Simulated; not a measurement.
Program: an electronic-structure code. Geometries: PBE0-D4/def2-TZVP. ΔE: electronic, gas phase. CBS: MP2 limit from def2 TZ/QZ plus the TZ coupled-cluster correction, frozen cores. This one scheme is used for every species. DFT in def2-TZVPP. HSE06 is defined as in plane-wave codes. For Ga, Se outer-core shells are correlated without core-valence functions, which leaves a few kJ/mol of doubt a bond. Scalar relativity is left out up to krypton. Each species was taken in one conformer, which may not be the lowest.

Reaction (formal exchange of groups at the Se–Ga bond): `[NH2][GaH][SeH]` + `C#CN` → `NC#C[SeH]` + `[NH2][GaH2]`

```csv
level,ΔE (kJ/mol),difference from CCSD(T)/CBS
LDA (SPW92),123.6,-24.1
PBE-D4,128.3,-19.4
r2SCAN0-D4,142.2,-5.5
BHLYP-D4,145.6,-2.1
PBE-QIDH,141.3,-6.4
PBE,127.6,-20.1
PBE0,135.5,-12.2
HSE06,135.4,-12.3
RPA@PBE/def2-TZVPP,133.3,-14.4
MP2/def2-SVP,141.2,-6.5
CCSD(T)/CBS,147.7,0
```

Largest T1 diagnostic among the species: 0.014.

From BLYP to BHLYP (50 % exact exchange), in def2-TZVPP and without D4, ΔE moves by +13.9 kJ/mol. In def2-TZVPP, CCSD(T) changes the Hartree–Fock value by −10.9 kJ/mol (the triples alone add −2.1 kJ/mol) and MP2 changes it by −10.2 kJ/mol. At CCSD(T), def2-SVP lies −9.8 kJ/mol from the extrapolated value and def2-TZVPP −6.5 kJ/mol.

CCSD(T)/CBS has its own doubt, a few kJ/mol and more with outer-core shells, so smaller differences from it don't rank the levels.

Wall times of runs on species here (6 to 7 atoms): PBE-D4/def2-TZVPP single point (4 runs), 0.4 to 2.7 s each; PBE0-D4/def2-TZVPP single point (4 runs), 0.45 to 4.4 s each; PBE0-D4/def2-TZVP relaxation (4 runs), 2.3 to 25 s each; PBE0-D4/def2-TZVP vibrational analysis (4 runs), 11 s to 1.9 min each. They ran on 2 to 4 threads of various AMD EPYC and Arm Neoverse processors (where recorded). Some hosts were shared, and the program was a development build.
